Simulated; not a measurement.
Trial structure: [silanone]+ (intended: bonds Si1–O2, Si1–H3, Si1–H4), positions of Si1 and O2 exchanged.

```xyz
4

Si    -0.2618     1.5221    -0.0003
O     -0.0070     0.0399     0.0001
H     -1.0430    -0.9839    -0.0140
H      1.3118    -0.5782     0.0143
```
Charge +1, spin multiplicity 2.

Q: Does this structure survive relaxation with PBE-D3(BJ)/def2-TZVP, unrestricted, and what comes out?

A: After 12 energy evaluations the energy has fallen by 349.7 kJ/mol and it rearranges. Against the start: Newly counted as bonds: O2–H3 (1.46 → 0.98 Å), O2–H4 (1.46 → 0.98 Å). The end point (C2v): minimum.

Final geometry:
Bonds (Å): Si1–O2 1.891, O2–H3 0.984, O2–H4 0.984; angles (°): Si1–O2–H3 124.8, Si1–O2–H4 124.8, H3–O2–H4 110.3.

The intended structure (bonds Si1–O2, Si1–H3, Si1–H4) lies 141.6 kJ/mol higher at this level. At the end point <S²> = 0.76. Bonds are judged by distance (1.2 times the sum of covalent radii, 1.32 for bridging hydrogen, 1.5 where pieces are held stiffly; atoms across a flat four-ring of two O, N, S or halogen bridges, and doubly bridged s-block atoms, are not joined).
